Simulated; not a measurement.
Values are calculated unless marked as measured or tabulated.
All-electron atom: neutral oxygen in [He] 2s2 2p4.

Code: a radial shooting solver on a logarithmic mesh with Libxc functionals. Model: scalar-relativistic Kohn-Sham, BLYP, spin-polarised, spherical densities, point nucleus; open shells are filled with parallel spins first.

Energy parts (hartree):
part                      energy
total                  -75.13539
kinetic                 75.05833
electron-nucleus      -178.30550
Hartree                 36.53765
exchange-correlation    -8.42586

Orbitals (lengths in bohr, moments of r in powers of bohr; r(90%) holds 90 % of the orbital's charge):
orbital  occ.  eigenvalue (hartree)     <r^4>  <1/r>  r(90%)
1s up       1             -18.94522  0.007639  7.630   0.358
1s down     1             -18.90070  0.007554  7.642   0.357
2s up       1              -0.92033     4.806  1.297    1.81
2s down     1              -0.80431     5.630  1.262    1.88
2p up       3              -0.37349     10.75  1.131    2.15
2p down     1              -0.26575     17.47  1.065    2.41

The highest occupied level is 2p down at -7.231 eV. Summed over all electrons, <r^2> = 11.78 bohr^2, which gives a Langevin (diamagnetic) susceptibility term of -9.33 x 10^-6 cm^3/mol.

The calculation behind this took 0.08 s (wall time) on one thread (processor not recorded).
